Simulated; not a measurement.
Values are calculated unless marked as measured or tabulated.
How relativity changes the ionisation of neutral neptunium ([Rn] 5f4 6d1 7s2) to Np+ ([Rn] 5f4 6d1 7s1). Spin-unpolarised spherical Kohn-Sham, PBE, point nucleus unless stated (finite: rms radius 5.7436 fm), a radial shooting solver on a logarithmic mesh with Libxc functionals. A level marked "c x" has the speed of light scaled by that factor and shares open shells by 2j + 1; other Dirac levels either fill j = l - 1/2 first or share by 2j + 1.

| level | E(Np) (hartree) | E(Np+) (hartree) | IE (eV) | HOMO | <r> HOMO (bohr) |
|---|---|---|---|---|---|
| non-rel. | -26335.5601 | -26335.3521 | 5.658 | 7s | 4.644 |
| scalar-rel. | -28767.3260 | -28767.0754 | 6.817 | 6d | 3.251 |
| scalar-rel., finite nucleus | -28748.2990 | -28748.0488 | 6.807 | 6d | 3.250 |
| Dirac, 2j+1 shares | -28879.4158 | -28879.1649 | 6.827 | 6d5/2 | 3.359 |
| Dirac, low j first | -28879.5074 | -28879.2594 | 6.749 | 6d3/2 | 3.155 |
| Dirac, 2j+1 shares, finite nucleus | -28859.9989 | -28859.7483 | 6.817 | 6d5/2 | 3.357 |
| Dirac, c x 3 | -26558.3251 | -26558.1141 | 5.742 | 7s1/2 | 4.586 |
| Dirac, c x 5 | -26414.5318 | -26414.3228 | 5.688 | 7s1/2 | 4.624 |

NIST Atomic Spectra Database: 6.266 eV (measured). The relativistic part of the total energy of Np is -2524 hartree (Dirac, 2j+1 shares, finite nucleus), 9.6 % of the non-relativistic value. Spin polarisation and multiplet splitting of open shells are left out at every level.

Beside tabulated values, note that relativity, absent from the non-relativistic runs, is large for the heavy elements, and spin-unpolarised runs miss the spin-polarisation part of the exchange energy of open shells, and scalar-relativistic runs lack spin-orbit coupling.

Time and hardware: 16 timed runs behind this needed 0.21 to 0.35 s of wall time each (median 0.31 s), on one thread of Arm Neoverse N1. The hosts were shared with other jobs.
